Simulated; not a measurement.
Molecule: bromo(trifluoro)methane, CBrF$_{3}$, net charge 0, singlet state. 
Geometry from a B3LYP-D3(BJ)/def2-TZVP optimisation:
```xyz
5

F     -1.1956    -0.7173    -1.1179
C     -0.8186    -0.0586    -0.0267
F     -1.2666    -0.7099     1.0419
F     -1.3644     1.1531    -0.0488
Br     1.1243     0.0805     0.0367
```
Charge 0, spin multiplicity 1.

Quantity: atomisation energy (electronic, to ground-state atoms), in eV. Correlated levels leave the core frozen unless marked. Open shells are spin-unrestricted. Spin-orbit coupling is left out. The frozen core is the preceding noble-gas configuration, with the filled d and f shells of earlier blocks. Non-relativistic. The coupled-cluster limit lacks core correlation, which all-electron functionals hold. Basis-set limits of correlation are two-point, X^-3; Hartree-Fock from the larger set (for Q and 5 zeta extrapolated as (X+1)exp(-9√X)).

```
level                                program  atomisation energy (eV)
----------------------------  --------------  -----------------------
BLYP-D3(BJ)/def2-TZVPD       unnamed + dftd3                    18.30
revPBE/def2-TZVPD                    unnamed                    18.12
BHLYP/def2-TZVPD                     unnamed                    16.49
r2SCAN0-D4/def2-TZVPD        unnamed + dftd4                      ___
HSE06-D3(BJ)/def2-TZVPD      unnamed + dftd3                    18.37
CAM-B3LYP-D4/def2-TZVPD      unnamed + dftd4                      ___
LC-wPBE/def2-TZVPD                   unnamed                    18.33
B2GP-PLYP-D4/def2-TZVPD      unnamed + dftd4                      ___
B2PLYP-D4/def2-TZVPD         unnamed + dftd4                    17.94
PBE-QIDH/def2-TZVPD                  unnamed                      ___
SCS-MP2/6-31G*                       unnamed                    17.30
SCS-MP2/aug-cc-pVQZ                  unnamed                    18.41
CCSD(T)/CBS(cc-pVQZ,cc-pV5Z)         unnamed                    18.17
```

### Question
Complete the blanks.

### Answer

- r2SCAN0-D4/def2-TZVPD, atomisation energy (eV): 17.61
- CAM-B3LYP-D4/def2-TZVPD, atomisation energy (eV): 18.20
- B2GP-PLYP-D4/def2-TZVPD, atomisation energy (eV): 17.86
- PBE-QIDH/def2-TZVPD, atomisation energy (eV): 18.05
